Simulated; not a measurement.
The numbers below are computed, except where a source is named.
At3.75+, configuration [Xe] 4f14 5d10 6p(up 1, down 1) 6s(up 1, down 0.25) (fractional occupations, a model configuration). Level of theory: scalar-relativistic Kohn-Sham, PBE, spin-polarised, spherical densities, finite nucleus; Fermi nuclear charge, rms radius 5.5391 fm (a radial shooting solver on a logarithmic mesh with Libxc functionals).

Normalised radial functions P(r) = r R(r), r in bohr:

r,5p down,6s down
0.002609,0.0167,0.0827
0.003508,0.0268,0.0943
0.004716,0.0426,0.1031
0.006341,0.0668,0.1057
0.008594,0.1036,0.0970
0.01155,0.1539,0.0719
0.01553,0.2180,0.0260
0.02088,0.2878,-0.0394
0.02808,0.3407,-0.1110
0.03775,0.3350,-0.1584
0.05116,0.2137,-0.1368
0.06879,-0.0388,-0.0205
0.09248,-0.3443,0.1465
0.1243,-0.4856,0.2282
0.1672,-0.2337,0.0884
0.2248,0.3392,-0.2023
0.3046,0.7072,-0.3107
0.4095,0.3239,-0.0025
0.5506,-0.5839,0.4163
0.7403,-1.2188,0.3948
0.9953,-1.1192,-0.1643
1.349,-0.5894,-0.7602
1.813,-0.1872,-0.8710
2.438,-0.0328,-0.5632
3.278,-0.0027,-0.2109
4.407,-0.0001,-0.0416
5.925,0.0000,-0.0035

5p down: eigenvalue -157.12 eV, 3 radial nodes at r = 0.0662, 0.190, 0.459 bohr, <r> = 0.893 bohr, 90 % of the charge inside 1.28 bohr. 6s down: eigenvalue -55.555 eV, 5 radial nodes at r = 0.0176, 0.0714, 0.184, 0.410, 0.926 bohr, <r> = 1.81 bohr, 90 % of the charge inside 2.58 bohr.

The calculation behind this took 0.31 s of wall time on one thread (processor not recorded).
